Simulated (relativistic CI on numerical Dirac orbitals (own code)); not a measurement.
# Calculated levels, Rn31+

Calculated at this level of theory: Dirac-Coulomb-Breit CI, KLI orbitals optimised for each configuration, model QED, unscaled Slater integrals (own radial code, finite nucleus).

Configuration list (outside the closed core [Ar] 3d10 4d10): 4s²4p⁶4f⁹, 4s²4p⁶4f⁸5s, 4s²4p⁶4f⁷5s², 4s²4p⁵4f¹⁰, 4s4p⁶4f¹⁰, 4s²4p⁶4f⁸6s, 4p⁶4f¹¹. Levels of other configurations are missing.

The lowest level is 4s²4p⁶4f⁹ ⁶H°15/2, with 57 % of that term; Hund's rules for 4s²4p⁶4f⁹ give ⁶H° with J = 15/2, in agreement.

```
No.  Configuration  Term     J  E (cm⁻¹)    %  Lifetime (s)   jj configuration (%)
  1      4s²4p⁶4f⁹   ⁶H°  15/2       0.0   57                         4f7/2^3 (75)
  2      4s²4p⁶4f⁹   ⁴F°   9/2   27929.9   42                         4f7/2^3 (82)
  3      4s²4p⁶4f⁹   ⁴G°  11/2   32352.1   37      6.33e+01           4f7/2^3 (70)
  4      4s²4p⁶4f⁹   ⁶H°  13/2   46931.4   76      2.34e-04   4f5/2^5 4f7/2^4 (81)
  5      4s²4p⁶4f⁹   ⁴D°   3/2   52140.5   31                         4f7/2^3 (86)
  6      4s²4p⁶4f⁹   ⁶F°  11/2   63871.1   41      8.47e-04   4f5/2^5 4f7/2^4 (75)
  7      4s²4p⁶4f⁹   ⁶H°  15/2   68799.7   27      1.85e-04   4f5/2^5 4f7/2^4 (68)
  8      4s²4p⁶4f⁹   ⁶F°   7/2   70150.7   51      4.64e-04   4f5/2^5 4f7/2^4 (66)
  9      4s²4p⁶4f⁹   ⁶H°   9/2   70321.5   35      3.36e-04   4f5/2^5 4f7/2^4 (77)
 10      4s²4p⁶4f⁹   ⁴G°   5/2   73366.7   19      3.00e-02           4f7/2^3 (57)
 11      4s²4p⁶4f⁹   ⁶H°   7/2   73456.3   34      6.29e-04   4f5/2^5 4f7/2^4 (56)
 12      4s²4p⁶4f⁹   ⁴D°   1/2   86572.2   46      4.31e-04   4f5/2^5 4f7/2^4 (86)
 13      4s²4p⁶4f⁹   ⁶F°   5/2   86815.1   44      8.12e-04   4f5/2^5 4f7/2^4 (74)
 14      4s²4p⁶4f⁹   ⁴K°  17/2   88985.9   47      9.72e-04   4f5/2^5 4f7/2^4 (99)
 15      4s²4p⁶4f⁹   ⁴M°  21/2   91460.8   69                 4f5/2^5 4f7/2^4 (91)
 16      4s²4p⁶4f⁹   ⁴L°  19/2   94336.2   53      5.25e-01   4f5/2^5 4f7/2^4 (94)
 17      4s²4p⁶4f⁹   ⁴P°   5/2  104847.9   30      4.64e-04   4f5/2^5 4f7/2^4 (59)
 18      4s²4p⁶4f⁹   ⁴H°  13/2  105163.7   24      2.47e-04   4f5/2^5 4f7/2^4 (83)
 19      4s²4p⁶4f⁹   ²H°  11/2  110763.2   28      1.53e-04   4f5/2^5 4f7/2^4 (45)
 20      4s²4p⁶4f⁹   ⁶H°   9/2  111147.8   22      1.73e-04   4f5/2^5 4f7/2^4 (51)
 21      4s²4p⁶4f⁹   ⁴G°  11/2  113622.3   40      9.76e-05   4f5/2^4 4f7/2^5 (59)
 22      4s²4p⁶4f⁹   ⁴P°   3/2  114782.9   30      2.95e-04   4f5/2^5 4f7/2^4 (68)
 23      4s²4p⁶4f⁹   ⁴D°   7/2  116614.4   32      2.67e-04   4f5/2^5 4f7/2^4 (48)
 24      4s²4p⁶4f⁹   ²K°  15/2  121491.7   28      1.47e-03   4f5/2^5 4f7/2^4 (83)
 25      4s²4p⁶4f⁹   ⁴F°   9/2  122961.0   33      1.24e-04   4f5/2^4 4f7/2^5 (62)
 26      4s²4p⁶4f⁹   ²H°   9/2  125858.3   27      6.10e-04   4f5/2^5 4f7/2^4 (79)
 27      4s²4p⁶4f⁹   ⁴G°   7/2  130798.6   36      6.71e-04   4f5/2^5 4f7/2^4 (76)
 28      4s²4p⁶4f⁹   ⁴F°   3/2  130984.4   50      2.81e-04   4f5/2^5 4f7/2^4 (71)
 29      4s²4p⁶4f⁹   ⁴F°   5/2  133827.6   32      7.09e-04   4f5/2^5 4f7/2^4 (79)
 30      4s²4p⁶4f⁹   ⁴I°  15/2  136402.3   32      9.64e-05   4f5/2^4 4f7/2^5 (84)
 31      4s²4p⁶4f⁹   ⁴H°  11/2  137395.6   35      4.93e-04   4f5/2^5 4f7/2^4 (61)
 32      4s²4p⁶4f⁹   ²I°  13/2  140060.6   30      1.83e-04   4f5/2^5 4f7/2^4 (57)
 33      4s²4p⁶4f⁹   ⁴D°   5/2  142309.0   26      1.01e-04   4f5/2^4 4f7/2^5 (69)
 34      4s²4p⁶4f⁹   ²F°   7/2  143154.6   43      9.42e-05   4f5/2^4 4f7/2^5 (65)
 35      4s²4p⁶4f⁹   ⁴M°  17/2  144077.9   48      4.96e-04   4f5/2^4 4f7/2^5 (72)
 36      4s²4p⁶4f⁹   ²D°   3/2  144768.1   28      1.62e-04   4f5/2^4 4f7/2^5 (52)
 37      4s²4p⁶4f⁹   ⁴M°  19/2  148955.9   67      2.19e-04   4f5/2^4 4f7/2^5 (94)
 38      4s²4p⁶4f⁹   ⁴H°  13/2  149315.5   33      1.81e-04   4f5/2^5 4f7/2^4 (53)
 39      4s²4p⁶4f⁹   ⁴L°  17/2  149970.0   44      2.41e-04   4f5/2^4 4f7/2^5 (73)
 40      4s²4p⁶4f⁹   ⁴I°  11/2  155837.3   24      1.34e-04   4f5/2^4 4f7/2^5 (60)
 41      4s²4p⁶4f⁹   ⁴P°   1/2  156298.9   64      1.29e-04   4f5/2^4 4f7/2^5 (77)
 42      4s²4p⁶4f⁹   ⁶P°   5/2  156457.3   32      1.11e-04   4f5/2^4 4f7/2^5 (60)
 43      4s²4p⁶4f⁹   ⁶P°   7/2  156881.4   44      1.98e-04   4f5/2^4 4f7/2^5 (66)
 44      4s²4p⁶4f⁹   ⁴G°   9/2  159825.2   26      1.46e-04   4f5/2^5 4f7/2^4 (48)
 45      4s²4p⁶4f⁹   ⁴L°  13/2  163712.8   27      3.64e-04   4f5/2^4 4f7/2^5 (46)
 46      4s²4p⁶4f⁹   ⁴K°  15/2  164575.3   40      1.80e-04   4f5/2^4 4f7/2^5 (75)
 47      4s²4p⁶4f⁹   ⁴I°  13/2  167245.8   46      2.10e-04   4f5/2^4 4f7/2^5 (70)
 48      4s²4p⁶4f⁹   ²G°   7/2  167699.8   32      2.90e-04   4f5/2^4 4f7/2^5 (44)
 49      4s²4p⁶4f⁹   ²O°  21/2  169441.1   38      2.21e-04   4f5/2^4 4f7/2^5 (88)
 50      4s²4p⁶4f⁹   ²M°  19/2  171029.9   45      2.13e-04   4f5/2^4 4f7/2^5 (96)
 51      4s²4p⁶4f⁹   ⁴I°   9/2  171503.4   32      2.46e-04   4f5/2^4 4f7/2^5 (50)
 52      4s²4p⁶4f⁹   ⁶P°   3/2  173926.5   40      1.45e-04   4f5/2^4 4f7/2^5 (89)
 53      4s²4p⁶4f⁹   ²I°  11/2  175286.4   31      2.40e-04   4f5/2^4 4f7/2^5 (47)
 54      4s²4p⁶4f⁹   ⁴L°  15/2  178696.7   40      3.43e-04   4f5/2^4 4f7/2^5 (74)
 55      4s²4p⁶4f⁹   ⁴F°   7/2  178786.9   46      1.50e-04   4f5/2^4 4f7/2^5 (78)
 56      4s²4p⁶4f⁹   ⁴G°   5/2  180317.3   49      1.78e-04   4f5/2^4 4f7/2^5 (81)
 57      4s²4p⁶4f⁹   ⁴K°  11/2  180623.8   31      2.38e-04   4f5/2^4 4f7/2^5 (71)
 58      4s²4p⁶4f⁹   ⁴F°   9/2  181455.3   33      2.34e-04   4f5/2^4 4f7/2^5 (64)
 59      4s²4p⁶4f⁹   ⁴G°   9/2  183762.9   34      1.43e-04   4f5/2^4 4f7/2^5 (56)
 60      4s²4p⁶4f⁹   ⁴D°   7/2  186082.0   29      2.47e-04   4f5/2^5 4f7/2^4 (42)
 61      4s²4p⁶4f⁹   ²L°  17/2  189008.3   54      4.67e-04   4f5/2^4 4f7/2^5 (80)
 62      4s²4p⁶4f⁹   ⁴P°   5/2  189386.9   31      6.02e-04   4f5/2^5 4f7/2^4 (45)
 63      4s²4p⁶4f⁹   ⁴K°  15/2  190613.3   31      2.44e-04   4f5/2^5 4f7/2^4 (41)
 64      4s²4p⁶4f⁹   ⁴G°  11/2  191165.4   37      1.46e-04   4f5/2^4 4f7/2^5 (52)
 65      4s²4p⁶4f⁹   ²O°  23/2  191671.7  100      1.93e-03  4f5/2^4 4f7/2^5 (100)
 66      4s²4p⁶4f⁹   ⁴F°   5/2  194748.3   31      1.27e-04   4f5/2^5 4f7/2^4 (41)
 67      4s²4p⁶4f⁹   ⁴P°   3/2  196282.1   38      1.55e-04   4f5/2^5 4f7/2^4 (78)
 68      4s²4p⁶4f⁹   ⁴K°  15/2  197670.6   25      1.63e-04   4f5/2^4 4f7/2^5 (65)
 69      4s²4p⁶4f⁹   ⁴G°   9/2  197726.8   56      5.04e-05   4f5/2^3 4f7/2^6 (60)
 70      4s²4p⁶4f⁹   ²H°  11/2  199631.8   31      2.20e-04   4f5/2^4 4f7/2^5 (62)
```

Energies count from the lowest computed level; ° marks odd parity; lifetimes are radiative, by E1, M1, E2, M2 decay to levels of this space only; some are left blank where a channel outside the calculation adds to the decay or the decay crosses a small, uncertain gap. Filled j subshells are mostly left out of the jj labels.

The mean weight of the leading LS term, summed over parents, in these 70 levels is 39 %, and that of the leading jj configuration (from the same eigenvectors) 68 %, so jj coupling describes them better and the LS labels are nominal.

At this charge energies of transitions that change n are usually good to better than 1 %, and those within a shell (Δn = 0) to a few per cent. Terms inside the open d or f shell come out 10 to 20 % too wide with unscaled integrals.

LS names give the leading component of a level, which can be under half, so a name can repeat, a term be missing and a line seem to break the LS rules.

Timing: the run behind this took 1.1 s of wall time on one thread (processor not recorded).
